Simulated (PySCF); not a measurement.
# Db⁶⁶⁺ (dubnium, charge +66) across methods

[Kr] 4d3, high-spin 4F determinant. All numbers are calculated (PySCF 2.14, scalar relativity by spin-free X2C-1e, in an even-tempered Gaussian basis (17 s from 11 bohr⁻², ratio 2.5; 14 p from 14 bohr⁻², ratio 2.5; 8 d from 14 bohr⁻², ratio 2.5; 4 f from 61 bohr⁻², ratio 2.7; 3 g from 91 bohr⁻², ratio 2.7)).

```csv
method,E (hartree),mean ε 4p α (eV),mean ε 4p β (eV),mean ε 4d α (eV),Σ⟨r²⟩ (bohr²),⟨S²⟩
LDA,-35752.19,-5126.8,-5114.2,-4607.1,1.123,3.750
PBE,-35775.90,-5128.2,-5114.5,-4608.4,1.123,3.750
PBE0,-35774.25,-5144.6,-5126.1,-4620.1,1.123,3.750
TPSSh,-35773.76,-5136.9,-5120.2,-4613.5,1.123,3.750
UHF,-35767.03064,-5191.7,-5158.3,-4653.4,1.124,3.750
r2SCAN,-35774.01,-5135.6,-5118.4,-4611.5,1.124,3.750
```

(1) Estimate the same row for r2SCANh.

Spin-orbit coupling is strong in this species (close to jj coupling), so the high-spin LS determinant is a model state, not a physical level.

Answers

(1) E (hartree) = -35773.55; mean ε 4p α (eV) = -5141.4; mean ε 4p β (eV) = -5122.6; mean ε 4d α (eV) = -4615.8; Σ⟨r²⟩ (bohr²) = 1.124; ⟨S²⟩ = 3.750.
